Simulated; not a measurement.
Input (PBE0/def2-TZVP):

Input:
```yaml
crystal:
  periodic: [false, false, false]
  atoms:
    - {symbol: O, position_ang: [-1.15161499, -0.07022744, 0.13970715]}
    - {symbol: H, position_ang: [-0.08967288, -0.05079669, -0.00592283]}
    - {symbol: H, position_ang: [-1.49646346, 0.62980952, 0.72351125]}
    - {symbol: H, position_ang: [-1.54047564, -0.93729943, 0.35255106]}
    - {symbol: O, position_ang: [1.31227691, 0.15945957, -0.17069134]}
    - {symbol: H, position_ang: [1.84131658, -0.35557039, -0.82226602]}
basis:
  gaussian:
    orbitals: def2-TZVP
hamiltonian:
  xc: {name: PBE0}
total_charge: 1
magnetization: {spin_polarized: true, initial_magnetization: 1}
relax: {f_tol: 0.003, max_steps: 100}
```

Output:

```
Functional definition: PBE0
integrals: 0.01 GiB planned
478 factors; their error is unknown
mean field: 0.21 GiB planned
mean field evaluation 1: about -4135.5578 eV, gradient 6.1e1 eV
mean field evaluation 2: about -4129.4446 eV, gradient 7.2e1 eV
mean field evaluation 4: about -4146.4160 eV, gradient 3.4e0 eV
mean field evaluation 8: about -4146.4511 eV, gradient 4.4e-2 eV
mean field evaluation 16: about -4146.4561 eV, gradient 8.1e-4 eV
mean field evaluation 32: about -4146.3036 eV, gradient 8.5e-1 eV
mean field -4146.45613168 eV, -152.3794522704 hartree, gradient 1.4e-5 eV, S^2 0.753028; 2 other end points of the search recorded, 0 dependent functions left out
the calculation of the forces begins
reference -4146.45614781 eV, -152.3794528632 hartree; 10, 9 occupied and 76, 77 virtual orbitals, 478 factors
relax step   1: F+E_penalty+E_count = -4146.45613168 eV  Δ(F+E_penalty+E_count) = +0.000e0 eV  max|allowed force component| = 1.392e-1 eV/Å  Δτ_max = 0.0000 Å  (66 SCF iters, accepted)
these checks for a lower state are left out or cut short: starts, cluster_reference, orbital_swaps, neighbouring_geometries, increment
integrals: 0.01 GiB planned
478 factors; their error is unknown
mean field: 0.21 GiB planned
mean field -4146.45790323 eV, -152.3795173737 hartree, gradient 5.1e-6 eV, S^2 0.753010; 0 other end points of the search recorded, 0 dependent functions left out
the calculation of the forces begins
reference -4146.45791931 eV, -152.3795179646 hartree; 10, 9 occupied and 76, 77 virtual orbitals, 478 factors
relax step   2: F+E_penalty+E_count = -4146.45790323 eV  Δ(F+E_penalty+E_count) = -1.772e-3 eV  max|allowed force component| = 6.131e-2 eV/Å  Δτ_max = 0.0117 Å  (53 SCF iters, accepted)
these checks for a lower state are left out or cut short: starts, cluster_reference, orbital_swaps, neighbouring_geometries, increment
integrals: 0.01 GiB planned
478 factors; their error is unknown
mean field: 0.21 GiB planned
mean field -4146.45824767 eV, -152.3795300316 hartree, gradient 4.9e-6 eV, S^2 0.753003; 0 other end points of the search recorded, 0 dependent functions left out
the calculation of the forces begins
reference -4146.45826372 eV, -152.3795306215 hartree; 10, 9 occupied and 76, 77 virtual orbitals, 478 factors
relax step   3: F+E_penalty+E_count = -4146.45824767 eV  Δ(F+E_penalty+E_count) = -3.444e-4 eV  max|allowed force component| = 6.796e-2 eV/Å  Δτ_max = 0.0063 Å  (57 SCF iters, accepted)
these checks for a lower state are left out or cut short: starts, cluster_reference, orbital_swaps, neighbouring_geometries, increment
integrals: 0.01 GiB planned
478 factors; their error is unknown
mean field: 0.21 GiB planned
mean field evaluation 64: about -4146.4585 eV, gradient 7.5e-5 eV
mean field -4146.45851646 eV, -152.3795399095 hartree, gradient 4.7e-6 eV, S^2 0.753005; 0 other end points of the search recorded, 0 dependent functions left out
the calculation of the forces begins
reference -4146.45853250 eV, -152.3795404989 hartree; 10, 9 occupied and 76, 77 virtual orbitals, 478 factors
relax step   4: F+E_penalty+E_count = -4146.45851646 eV  Δ(F+E_penalty+E_count) = -2.688e-4 eV  max|allowed force component| = 4.617e-3 eV/Å  Δτ_max = 0.0070 Å  (51 SCF iters, accepted)
these checks for a lower state are left out or cut short: starts, cluster_reference, orbital_swaps, neighbouring_geometries, increment
integrals: 0.01 GiB planned
478 factors; their error is unknown
mean field: 0.21 GiB planned
mean field -4146.45852862 eV, -152.3795403562 hartree, gradient 1.7e-5 eV, S^2 0.753005; 0 other end points of the search recorded, 0 dependent functions left out
the calculation of the forces begins
reference -4146.45854466 eV, -152.3795409457 hartree; 10, 9 occupied and 76, 77 virtual orbitals, 478 factors
relax step   5: F+E_penalty+E_count = -4146.45852862 eV  Δ(F+E_penalty+E_count) = -1.216e-5 eV  max|allowed force component| = 1.361e-3 eV/Å  Δτ_max = 0.0029 Å  (50 SCF iters, accepted)
integrals: 0.01 GiB planned
478 factors; their error is unknown
mean field: 0.21 GiB planned
mean field evaluation 96: about -4146.4536 eV, gradient 4.4e-2 eV
mean field -4146.45852862 eV, -152.3795403562 hartree, gradient 8.5e-6 eV, S^2 0.753005; 3 other end points of the search recorded, 0 dependent functions left out
the calculation of the forces begins
reference -4146.45854466 eV, -152.3795409457 hartree; 10, 9 occupied and 76, 77 virtual orbitals, 478 factors
Total energy: -4146.45854466 eV, -152.3795409457 hartree
Atom 0 at    -1.144566    -0.069854     0.132634 Å, force    -0.001151    -0.000847     0.000655 eV/Å
Atom 1 at    -0.077560    -0.048359    -0.004611 Å, force     0.000301    -0.000084     0.000112 eV/Å
Atom 2 at    -1.490532     0.626040     0.715546 Å, force     0.000357     0.000005    -0.000585 eV/Å
Atom 3 at    -1.527756    -0.933861     0.354024 Å, force     0.000315     0.000568    -0.000386 eV/Å
Atom 4 at     1.300845     0.153428    -0.157238 Å, force     0.001364     0.000255     0.000194 eV/Å
Atom 5 at     1.814935    -0.352018    -0.823467 Å, force    -0.001185     0.000104     0.000010 eV/Å
Dipole moment:    -0.340358    -0.310773     0.088759 e Å
```
